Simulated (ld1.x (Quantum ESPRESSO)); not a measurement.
## niobium (Nb): excitation energies, all-electron against TM

niobium, norm-conserving Troullier–Martins (Kleinman–Bylander form), made with ld1.x (Quantum ESPRESSO) 7.5 (PBE, scalar-relativistic). Core [Ar] 3d10 4s2, reference 4p6 4d4 5s0.5 5p0.5. Waves: 5s (bound): rc 2.40 bohr; 4p (bound): rc 1.20 bohr; 4d (bound): rc 2.15 bohr. Local part: all-electron potential smoothed inside 1.30 bohr (lloc = -1). Core correction: a·sin(br)/r model core, default radius (core density twice the valence density).

Occupied shells without a wave of their own: 5p. They enter only through the test configuration that unscreens the potential, and ld1.x also counts them in the model core charge.

Energies are relative to the spin-unpolarised reference configuration 4p6 4d4 5s0.5 5p0.5; without spin polarisation the order of configurations can differ from experiment. Not all tests gave a result: 1 of 7 tests not solved or not reliable. Left out of the table: 4p5 4d4 5s1 5p0 (solver errors, printed error -3.4 eV). The frozen-core shift is the all-electron ΔE with the core orbitals held at their reference shape minus the fully relaxed ΔE.

ld1.x takes every shell without a wave as core, so the model core holds the 5p electrons as well and exchange and correlation see them twice. This cancels in the reference configuration, but the file is broken for other ones, and its errors say nothing about a proper core correction.

```tsv
valence configuration	charge	ΔE all-electron (eV)	error AE − PS (meV)	frozen-core shift (meV)
4p6 4d4 5s1 5p0	0	-1.454	-9.1	-0.2
4p6 4d4 5s0 5p0	+1	5.183	-72	+1.5
4p6 4d3 5s0 5p0	+2	19.223	-145	+5.5
4p6 4d4 5s0.5 5p0	+0.5	1.184	-27	+0.5
4p6 4d3 5s1 5p1	0	1.337	+0.7	+2.2
4p6 4d1 5s0 5p0	+4	80.853	-360	+177
```

A variational frozen-core shift is positive and of second order in the change. This column holds negative values, so the frozen-core run of ld1.x carries numerical noise or an error of first order here, and the column gives no more than the rough size of the effect.

Note: ghost state, extra bound levels that the all-electron valence spectrum of the same l lacks: s at -142.9 eV. A true bound ghost makes a file unfit for plane-wave use.

Timing: the run behind this needed 2.6 s on one thread (processor not recorded).
